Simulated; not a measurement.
Reaction (formal hydrolysis of the Si–C bond): `BN[SiH2]C` + H₂O → `BN[SiH2]O` + CH₄

Program: an electronic-structure code. Geometries: PBE0-D4/def2-TZVP. ΔE: electronic, gas phase. CBS: MP2 limit from def2 TZ/QZ plus the TZ coupled-cluster correction, frozen cores. This one scheme is used for every species. Functionals use def2-TZVPP. One conformer a species, not always the lowest.

| species | PBE0 energy (Eh) |
| --- | --- |
| `BN[SiH2]C` | -411.85237 |
| H₂O | -76.38081 |
| `BN[SiH2]O` | -447.79732 |
| CH₄ | -40.47541 |

Problem. Work out ΔE.

Solution. ΔE = (-447.79732) + (-40.47541) − (-411.85237) − (-76.38081) = -0.03955 Eh = -103.8 kJ/mol. CCSD(T)/CBS gives -106.4 kJ/mol.

Largest T1 diagnostic among the species: 0.012.

In def2-TZVPP, CCSD(T) changes the Hartree–Fock value by +16.0 kJ/mol (the triples alone add +1.5 kJ/mol) and MP2 changes it by +14.3 kJ/mol. From BLYP to BHLYP (50 % exact exchange), in def2-TZVPP and without D4, ΔE moves by −4.9 kJ/mol. Leaving LDA and LC-ωPBE aside and taking each functional with its dispersion term where it has one, the values, not all of them listed here, spread over 18.2 kJ/mol, from BHLYP-D4 to revPBE-D4.

Wall times of runs on species here (3 to 12 atoms): revPBE-D4/def2-TZVPP single point (4 runs), 0.2 to 4.3 s each; PBE0-D4/def2-TZVP vibrational analysis (4 runs), 0.8 s to 3.8 min each. They ran on 2 threads of Arm Neoverse V2 (where recorded). Some hosts were shared, so the times are rough. The program was a development build.
